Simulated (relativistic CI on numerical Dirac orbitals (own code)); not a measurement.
## What each ingredient does to the levels of Og⁸⁸⁺

Base calculation: Dirac-Coulomb-Breit CI, orbitals from a KLI potential per configuration, model QED, unscaled Slater integrals.

Configurations in the expansion (outside the closed core [Ar]): 3d10 4s2, 3d10 4s 4p, 3d10 4p2, 3d10 4s 4d, 3d10 4s 4f, 3d10 4d2, 3d10 4f2, 3d10 4p 4d, 3d10 4p 4f, 3d10 4d 4f, 3d10 4s 5s, 3d10 4s 5p, 3d10 4s 5d, 3d10 4s 5f, 3d10 4s 5g, 3d9 4s2 4p, 3d10 4s 6s, 3d10 4s 6p, 3d10 4s 6d, 3d10 4s 6f, 3d9 4s2 4d, 3d10 4s 7s, 3d9 4s2 4f, 3d9 4s2 5s, 3d9 4s2 5p, 3d9 4s2 5d. Double excitations out of closed p, d and f shells are left out; levels of such configurations are missing from the list, as are those of other unlisted configurations, and high levels can miss mixing partners. These lack a partner that the ground configuration has and come out too high: 3d9 4s2 4p, 3d9 4s2 4d, 3d9 4s2 4f, 3d9 4s2 5s, 3d9 4s2 5p.

The lowest level and the first level of each name with at least 55 % of one term (blank where a level has no safe partner in the second run):

| Level | Base (eV) | Shift (eV) |
| --- | --- | --- |
| 3d10 4s2 1S_0 | 0.00 | 0.00 |
| 3d10 4s 4p 3P°_0 | 195.33 | +0.03 |
| 3d10 4s 4p 3P°_1 | 212.38 | +0.03 |
| 3d10 4p2 3P_0 | 445.50 | -0.14 |
| 3d10 4s 4p 3P°_2 | 1538.95 | +0.03 |
| 3d10 4s 4p 1P°_1 | 1568.71 | +0.03 |
| 3d10 4p2 3P_1 | 1772.27 | -0.07 |
| 3d10 4p2 1D_2 | 1774.64 | -0.08 |
| 3d10 4s 4d 3D_1 | 1863.97 | -0.42 |
| 3d10 4s 4d 3D_2 | 1874.89 | -0.41 |
| 3d10 4p 4d 3F°_2 | 2070.07 | -0.54 |
| 3d10 4s 4d 3D_3 | 2088.81 | -0.42 |
| 3d10 4s 4d 1D_2 | 2104.53 | -0.42 |
| 3d10 4s 4f 3F°_2 | 2410.64 | -1.03 |
| 3d10 4s 4f 3F°_3 | 2414.71 | -1.03 |
| 3d10 4s 4f 3F°_4 | 2483.00 | -1.02 |
| 3d10 4s 4f 1F°_3 | 2493.19 | -1.02 |
| 3d10 4p 4f 3G_3 | 2625.51 | -1.14 |
| 3d10 4p2 3P_2 | 3117.31 | -0.01 |
| 3d10 4p2 1S_0 | 3134.33 | -0.01 |
| 3d10 4p 4d 3P°_0 | 3432.52 | -0.47 |
| 3d10 4p 4d 3P°_1 | 3434.83 | -0.47 |

At this charge energies of transitions that change n are usually good to better than 1 %, and those within a shell (Δn = 0) to a few per cent.

(1) One thing was changed in a second run, which moved the levels as shown. Which?
A. configuration mixing switched off
B. QED terms removed
C. P86 correlation estimate
D. one mean potential for all configurations
E. Breit term removed

Results:

(1) D. One mean potential for all configurations. One potential for all configurations removes the relaxation of the orbitals, which moves whole configurations and changes the integrals a little.

LS names give the leading component of a level, which can be under half, so a name can repeat, a term be missing and a line seem to break the LS rules.

Of two timed runs behind this, the shorter took 1.3 s of wall time and the longer 2.3 s, on one thread of Intel Xeon 6975P-C (Granite Rapids). The hosts were shared with other jobs.
